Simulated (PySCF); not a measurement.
B(Cl)3(NH3) (BCl3H3N), SMILES ClB(Cl)Cl.N (of its parts, which are bonded in the computed structure), neutral, multiplicity 1.

Geometry: PBE0-D3(BJ)/def2-SVP. The structure was generated by enumeration; whether it is a known compound was not checked.

Calculation: PBE/def2-TZVP in PySCF.

Computed frontier levels, gap, dipole moment and polarisability:
| Property | Value |
|---|---|
| highest occupied level | -6.63 eV |
| lowest empty level | -1.12 eV |
| orbital gap | 5.51 eV |
| dipole moment | 5.99 D |
| quadrupole, principal values (traceless, Buckingham form, about the centre of nuclear charge) | -7.11, -7.10, 14.21 D·Å |
| mean static polarisability | 62.3 bohr³ (9.23 Å³) |
| polarisability, principal values | 56.6, 65.2, 65.2 bohr³ |
